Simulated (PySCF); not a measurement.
## Electron correlation in Lr⁺ (lawrencium, charge +1)

[Rn] 5f14 6d1 7s1, high-spin 3D determinant (an excited configuration). Computed with PySCF 2.14 in cc-pVDZ-X2C (9s8p6d4f1g, 100 functions), with the spin-free X2C one-electron Hamiltonian (Gaussian nucleus). Frozen: [Xe] 4f14 5d10; 24 electrons correlated.

```json
{"level": "CCSD", "correlation energy (mhartree)": "-858.10"}
{"level": "(T)", "correlation energy (mhartree)": "-17.35"}
{"level": "CCSD(T)", "correlation energy (mhartree)": "-875.45"}
```

Diagnostics: T1 = 0.0080, D1 = 0.0390, largest double amplitude 0.023.

Question: Is a single reference adequate?

Answer: Yes, within this model without spin-orbit coupling: T1 lies below 0.03 and no double amplitude reaches 0.07.
